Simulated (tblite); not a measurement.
Parent: `[OH:1][Si@H:2]1[CH2:3][NH:4][SiH2:5][NH:6]1` with H–O1–Si2–C3 -59°, O1–Si2–C3–N4 122°, Si2–C3–N4–Si5 7°, C3–N4–Si5–N6 -12°, N4–Si5–N6–Si2 12°, CH8N2OSi2.

Structures optimised with GFN2-xTB, isolated species. One conformer each, not checked by frequencies here.

```tsv
coordinate of the parent	value
O1–Si2	1.628 Å
Si2–C3	1.908 Å
C3–N4	1.449 Å
N4–Si5	1.706 Å
Si5–N6	1.735 Å
Si2–N6	1.721 Å
O1–Si2–C3	115.9°
O1–Si2–N6	114.1°
C3–Si2–N6	96.4°
Si2–C3–N4	108.1°
C3–N4–Si5	120.7°
N4–Si5–N6	96.7°
Si2–N6–Si5	116.6°
```

Q: How does the shared frame change in `[OH:1][Si@@H:2]1[NH:3][CH2:4][Si@H:5]([OH:6])[NH:7]1` with H–O1–Si2–N3 -178°, C4–Si5–O6–H -163°, O1–Si2–N3–C4 -141°, Si2–N3–C4–Si5 14°, N3–C4–Si5–O6 120°, C4–Si5–N7–Si2 -14°, CH8N2O2Si2? Atoms pair as O1 = O6, Si2 = Si5, C3 = C4, N4 = N3, Si5 = Si2, N6 = N7 (parent first).

A: 
```tsv
parent	relative	value in the relative	change
O1–Si2	O6–Si5	1.626 Å	-0.002
Si2–C3	Si5–C4	1.898 Å	-0.010
C3–N4	C4–N3	1.446 Å	-0.003
N4–Si5	N3–Si2	1.698 Å	-0.008
Si5–N6	Si2–N7	1.734 Å	-0.001
Si2–N6	Si5–N7	1.719 Å	-0.002
O1–Si2–C3	O6–Si5–C4	108.6°	-7.3
O1–Si2–N6	O6–Si5–N7	114.9°	+0.8
C3–Si2–N6	C4–Si5–N7	97.9°	+1.5
Si2–C3–N4	Si5–C4–N3	107.3°	-0.8
C3–N4–Si5	C4–N3–Si2	119.3°	-1.4
N4–Si5–N6	N3–Si2–N7	97.7°	+1.0
Si2–N6–Si5	Si5–N7–Si2	113.4°	-3.2
```

Of the parent's bonds, Si2–C3 changes most (-0.010 Å). Bonds of the relative outside the shared frame: O1–Si2 1.625 Å. Point group C1 → C1.

Q: How does the shared frame change in `[CH3:1][N:2]([CH3:3])[Si@@H:4]1[NH:5][CH2:6][Si@@H:7]([OH:8])[NH:9]1` with C1–N2–Si4–N5 48°, C6–Si7–O8–H 60°, N2–Si4–N5–C6 -144°, Si4–N5–C6–Si7 28°, N5–C6–Si7–O8 -142°, C6–Si7–N9–Si4 10°, C3H13N3OSi2? Atoms pair as O1 = O8, Si2 = Si7, C3 = C6, N4 = N5, Si5 = Si4, N6 = N9 (parent first).

A: 
```
    parent    relative  value in the relative  change
    O1–Si2      O8–Si7                1.629 Å  +0.001
    Si2–C3      Si7–C6                1.904 Å  -0.004
     C3–N4       C6–N5                1.447 Å  -0.002
    N4–Si5      N5–Si4                1.712 Å  +0.006
    Si5–N6      Si4–N9                1.741 Å  +0.006
    Si2–N6      Si7–N9                1.720 Å  -0.001
 O1–Si2–C3   O8–Si7–C6                 115.8°    -0.1
 O1–Si2–N6   O8–Si7–N9                 114.2°    +0.1
 C3–Si2–N6   C6–Si7–N9                  95.9°    -0.5
 Si2–C3–N4   Si7–C6–N5                 106.9°    -1.2
 C3–N4–Si5   C6–N5–Si4                 117.8°    -2.9
 N4–Si5–N6   N5–Si4–N9                  97.1°    +0.4
Si2–N6–Si5  Si7–N9–Si4                 115.7°    -0.9
```

Of the parent's bonds, N4–Si5 and Si5–N6 change most and about equally (+0.006 Å). Bonds of the relative outside the shared frame: C1–N2 1.439, N2–C3 1.433, N2–Si4 1.712 Å. Point group C1 → C1.

These are computed values.

Run times: 3 timed runs behind this (GFN2-xTB geometry optimisation; inputs of 14 to 22 atoms) took 0.64 to 3.2 s of wall time each, on one thread of Arm Neoverse N1 or Arm Neoverse V1. The hosts were shared with other jobs.
